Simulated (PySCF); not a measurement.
Molecule: `Cl[SiH](C)Cl`, CH₄Cl₂Si.

Numbering as in the mapped SMILES `[CH3:1][SiH:2]([Cl:3])[Cl:4]`. Each H is labelled by its parent atom.

Spin–spin couplings on one PBE0-D3(BJ)/def2-SVP geometry, PySCF, gas phase, non-relativistic, equivalent pairs averaged; isotopes ²⁹Si, ¹H, ¹³C; basis pcJ-1.

How do the couplings (Hz) change with the functional? Times are CPU seconds on shared hosts with different chips, so compare them loosely.

## Answers


```
functional  functions  ¹J(Si2,H(Si2))  ¹J(C1,H(C1))  ¹J(C1,Si2)  ²J(H(C1),H(C1))  ²J(Si2,H(C1))  ²J(C1,H(Si2))  core-s
        HF        160          -332.4         157.9      -116.3            -30.4           21.3           16.6     7.8
       LDA        160          -251.7         104.3       -38.1             -9.0            2.5           13.8     6.8
       PBE        160          -269.4         123.2       -51.4            -13.2            4.3           15.4      11
       KT2        160          -305.6         130.3       -43.6            -18.0            5.8           17.2      11
     B3LYP        160          -297.4         134.4       -64.9            -14.9            5.7           17.1      18
      PBE0        160          -278.6         126.4       -62.3            -15.4            7.0           15.0      13
     B97-2        160          -285.3         120.8       -70.8            -13.0            5.1           14.8      13
 BHandHLYP        160          -311.9         143.3       -80.6            -18.4            9.2           17.4      22
 CAM-B3LYP        160          -295.6         131.6       -66.9            -15.3            6.7           16.7      17
```

Hardware for the timed runs behind this: one thread of AMD EPYC 9R45 or Arm Neoverse V1 (where recorded). Some machines were shared with other jobs.
